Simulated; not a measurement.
Β-hydrogen elimination

Start structure (CH₅BO₃, singlet), relaxed at PBE0-D4/def2-TZVP:

B1  (-0.602, -0.603, -0.161)
O2  (0.384, -0.201, 0.685)
C3  (1.108, 0.985, 0.423)
H4  (0.446, 1.854, 0.396)
O5  (-0.906, 0.130, -1.273)
O6  (-1.294, -1.754, 0.105)
H7  (1.636, 0.922, -0.532)
H8  (1.834, 1.112, 1.226)
H9  (-1.618, -0.267, -1.778)
H10  (-0.988, -2.177, 0.910)
(Å)

The step: CH₅BO₃ ([CH3][O][B]([OH])[OH]) → BH₃O₂ ([OH][BH][OH]) + CH₂O ([CH2][O]); bonds formed: B1–H4; bonds broken: B1–O2, C3–H4. Basis: def2-TZVPP and def2-QZVPP; cores frozen in the correlated methods. Extrapolation: Hartree–Fock as exp(−7.88 √X), correlation as X^−2.97. Energies below are by CCSD(T) at an estimated basis limit (MP2 extrapolated from triple and quadruple zeta, plus CCSD(T) − MP2 in triple zeta).

Q: What are the electronic barrier and the energy of the step, from the start structure to the end structure? (An estimate is asked for; the value comes from the calculation.)

A: By the calculation: Barrier 348.4 kJ/mol; step energy 209.3 kJ/mol (uphill); reverse barrier, their difference, 139.1 kJ/mol. Barrier and step energy count from the start structure, the reverse barrier from the end structure.

The saddle point: One imaginary mode of 594i cm⁻¹.
```tsv
pair	start (Å)	saddle (Å)	end (Å)
B1–H4	2.73	1.27	1.20
B1–O2	1.36	1.88	3.38
C3–H4	1.09	1.66	5.77
```

Zero-point energy (harmonic, PBE0-D4): ZPE is 203.1 kJ/mol at the start and 186.4 kJ/mol at the saddle, so the barrier goes from 348.4 to 331.7 kJ/mol.

T1 diagnostic: at most 0.016.

Labels in which every atom is bracketed show which atoms are joined, not bond orders.

For scale, one of the runs: CCSD(T)/def2-TZVPP, 225 basis functions, launched by `dft run in.yaml --threads 4 --pin off --events-out ev --progress --plain --max-ram 9574MiB`. Hardware: 4 CPU threads of an AMD EPYC, shared host. Wall time 3.4 min; peak host memory 4 GiB.
